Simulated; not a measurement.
Reaction (hydrogenolysis of a Ge–C bond): `[F][GeH2][C](F)(F)F` + H₂ → `[F][GeH3]` + `FC(F)F`

Calculated with an electronic-structure code (gas phase, PBE0-D4/def2-TZVP geometries, no zero-point term in ΔE). CCSD(T)/CBS is the MP2 limit (def2-TZVPP, def2-QZVPP) plus CCSD(T) − MP2 in def2-TZVPP, frozen cores. This one scheme is used for every species. Functionals use def2-TZVPP. For Ge outer-core shells are correlated without core-valence functions, which leaves a few kJ/mol of doubt a bond. Scalar relativity is left out up to krypton.

| level | ΔE (kJ/mol) |
| --- | --- |
| r2SCAN-D4 | -58.7 |
| r2SCANh-D4 | -62.6 |
| r2SCAN0-D4 | -68.0 |
| SCS-MP2/def2-QZVPP | -69.8 |

Task: What does CCSD(T)/CBS give? (Estimate.)

Result: Computed: -65.2 kJ/mol. The listed levels differ from it by 6.5, 2.6, -2.8, -4.6 kJ/mol.

Largest T1 diagnostic among the species: 0.013.

From PBE to PBE0 (25 % exact exchange), in def2-TZVPP and without D4, ΔE moves by −10.5 kJ/mol. At CCSD(T), def2-SVP lies −11.9 kJ/mol from the extrapolated value and def2-TZVPP −3.0 kJ/mol. In def2-TZVPP, CCSD(T) changes the Hartree–Fock value by +30.5 kJ/mol (the triples alone add +5.9 kJ/mol) and MP2 changes it by +32.2 kJ/mol.

CCSD(T)/CBS has its own doubt, a few kJ/mol and more with outer-core shells, so smaller differences from it don't rank the levels.

Wall times of runs on species here (2 to 8 atoms): CCSD(T)/def2-SVP single point (4 runs), 0.1 to 12 s each; PBE0-D4/def2-TZVP vibrational analysis (4 runs), 0.15 s to 2.3 min each. They ran on 2 to 4 threads of Arm Neoverse V1 or Arm Neoverse V2 (where recorded). Some hosts were shared, and the program was a development build.
